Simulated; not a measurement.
All-electron atom: U III in [Rn] 5f2 6d2 (not the ground configuration).

All-electron calculation, scalar-relativistic Kohn-Sham, BLYP, spin-polarised, spherical densities, point nucleus; open shells are filled with parallel spins first (spin-orbit coupling, left out, can overturn this in heavy ions). Program: a radial shooting solver on a logarithmic mesh with Libxc functionals.

Energy parts (hartree):
total: -27979.5775
kinetic: 32953.5161
electron-nucleus: -70812.8337
Hartree: 10352.2957
exchange-correlation: -472.5557

Orbitals (lengths in bohr, moments of r in powers of bohr; <r^-3> diverges for s and p1/2; r(90%) holds 90 % of the orbital's charge):
[
 {"orbital": "1s up", "occ.": "1", "eigenvalue (hartree)": "-4267.995", "<r^2>": "0.0002612", "<r^-3>": "-", "r(90%)": "0.0253"},
 {"orbital": "1s down", "occ.": "1", "eigenvalue (hartree)": "-4267.995", "<r^2>": "0.0002612", "<r^-3>": "-", "r(90%)": "0.0253"},
 {"orbital": "2s up", "occ.": "1", "eigenvalue (hartree)": "-798.5338", "<r^2>": "0.003904", "<r^-3>": "-", "r(90%)": "0.0895"},
 {"orbital": "2s down", "occ.": "1", "eigenvalue (hartree)": "-798.5323", "<r^2>": "0.003904", "<r^-3>": "-", "r(90%)": "0.0895"},
 {"orbital": "2p up", "occ.": "3", "eigenvalue (hartree)": "-663.0464", "<r^2>": "0.003496", "<r^-3>": "47550", "r(90%)": "0.0874"},
 {"orbital": "2p down", "occ.": "3", "eigenvalue (hartree)": "-663.0452", "<r^2>": "0.003496", "<r^-3>": "47550", "r(90%)": "0.0874"},
 {"orbital": "3s up", "occ.": "1", "eigenvalue (hartree)": "-202.1038", "<r^2>": "0.02501", "<r^-3>": "-", "r(90%)": "0.217"},
 {"orbital": "3s down", "occ.": "1", "eigenvalue (hartree)": "-202.0965", "<r^2>": "0.02501", "<r^-3>": "-", "r(90%)": "0.217"},
 {"orbital": "3p up", "occ.": "3", "eigenvalue (hartree)": "-164.5172", "<r^2>": "0.02685", "<r^-3>": "11530", "r(90%)": "0.228"},
 {"orbital": "3p down", "occ.": "3", "eigenvalue (hartree)": "-164.5095", "<r^2>": "0.02685", "<r^-3>": "11530", "r(90%)": "0.228"},
 {"orbital": "3d up", "occ.": "5", "eigenvalue (hartree)": "-132.0273", "<r^2>": "0.02236", "<r^-3>": "1281", "r(90%)": "0.214"},
 {"orbital": "3d down", "occ.": "5", "eigenvalue (hartree)": "-132.0208", "<r^2>": "0.02236", "<r^-3>": "1281", "r(90%)": "0.214"},
 {"orbital": "4s up", "occ.": "1", "eigenvalue (hartree)": "-51.98268", "<r^2>": "0.1156", "<r^-3>": "-", "r(90%)": "0.458"},
 {"orbital": "4s down", "occ.": "1", "eigenvalue (hartree)": "-51.97694", "<r^2>": "0.1156", "<r^-3>": "-", "r(90%)": "0.458"},
 {"orbital": "4p up", "occ.": "3", "eigenvalue (hartree)": "-39.71186", "<r^2>": "0.1351", "<r^-3>": "3032", "r(90%)": "0.498"},
 {"orbital": "4p down", "occ.": "3", "eigenvalue (hartree)": "-39.70696", "<r^2>": "0.1351", "<r^-3>": "3031", "r(90%)": "0.498"},
 {"orbital": "4d up", "occ.": "5", "eigenvalue (hartree)": "-27.40256", "<r^2>": "0.1475", "<r^-3>": "306.7", "r(90%)": "0.530"},
 {"orbital": "4d down", "occ.": "5", "eigenvalue (hartree)": "-27.39711", "<r^2>": "0.1475", "<r^-3>": "306.7", "r(90%)": "0.529"},
 {"orbital": "4f up", "occ.": "7", "eigenvalue (hartree)": "-14.35632", "<r^2>": "0.1473", "<r^-3>": "68.46", "r(90%)": "0.550"},
 {"orbital": "4f down", "occ.": "7", "eigenvalue (hartree)": "-14.34831", "<r^2>": "0.1472", "<r^-3>": "68.46", "r(90%)": "0.549"},
 {"orbital": "5s up", "occ.": "1", "eigenvalue (hartree)": "-12.06759", "<r^2>": "0.4965", "<r^-3>": "-", "r(90%)": "0.940"},
 {"orbital": "5s down", "occ.": "1", "eigenvalue (hartree)": "-12.04045", "<r^2>": "0.4956", "<r^-3>": "-", "r(90%)": "0.940"},
 {"orbital": "5p up", "occ.": "3", "eigenvalue (hartree)": "-8.27608", "<r^2>": "0.6322", "<r^-3>": "717.0", "r(90%)": "1.07"},
 {"orbital": "5p down", "occ.": "3", "eigenvalue (hartree)": "-8.24132", "<r^2>": "0.6308", "<r^-3>": "719.6", "r(90%)": "1.07"},
 {"orbital": "5d up", "occ.": "5", "eigenvalue (hartree)": "-4.29216", "<r^2>": "0.8805", "<r^-3>": "59.17", "r(90%)": "1.28"},
 {"orbital": "5d down", "occ.": "5", "eigenvalue (hartree)": "-4.24944", "<r^2>": "0.8776", "<r^-3>": "59.47", "r(90%)": "1.28"},
 {"orbital": "5f up", "occ.": "2", "eigenvalue (hartree)": "-0.73517", "<r^2>": "2.319", "<r^-3>": "5.988", "r(90%)": "2.21"},
 {"orbital": "5f down", "occ.": "0", "eigenvalue (hartree)": "-0.68140", "<r^2>": "2.325", "<r^-3>": "6.043", "r(90%)": "2.21"},
 {"orbital": "6s up", "occ.": "1", "eigenvalue (hartree)": "-2.36727", "<r^2>": "2.360", "<r^-3>": "-", "r(90%)": "2.06"},
 {"orbital": "6s down", "occ.": "1", "eigenvalue (hartree)": "-2.31129", "<r^2>": "2.354", "<r^-3>": "-", "r(90%)": "2.06"},
 {"orbital": "6p up", "occ.": "3", "eigenvalue (hartree)": "-1.43299", "<r^2>": "3.535", "<r^-3>": "121.8", "r(90%)": "2.55"},
 {"orbital": "6p down", "occ.": "3", "eigenvalue (hartree)": "-1.37525", "<r^2>": "3.544", "<r^-3>": "121.9", "r(90%)": "2.55"},
 {"orbital": "6d up", "occ.": "2", "eigenvalue (hartree)": "-0.58091", "<r^2>": "7.864", "<r^-3>": "5.678", "r(90%)": "3.90"},
 {"orbital": "6d down", "occ.": "0", "eigenvalue (hartree)": "-0.53269", "<r^2>": "8.353", "<r^-3>": "5.341", "r(90%)": "4.04"}
]

The highest occupied level is 6d up at -15.807 eV. The configuration is held as typed, so some empty levels lie below it. The density falls to 0.001 e/bohr^3 at r = 4.19 bohr. Summed over all electrons, <r^2> = 64.93 bohr^2, which gives a Langevin (diamagnetic) susceptibility term of -51.4 x 10^-6 cm^3/mol. Spin moment in Bohr magnetons: 4.

Cost: the run behind this took 0.47 s of wall time on one thread (processor not recorded).
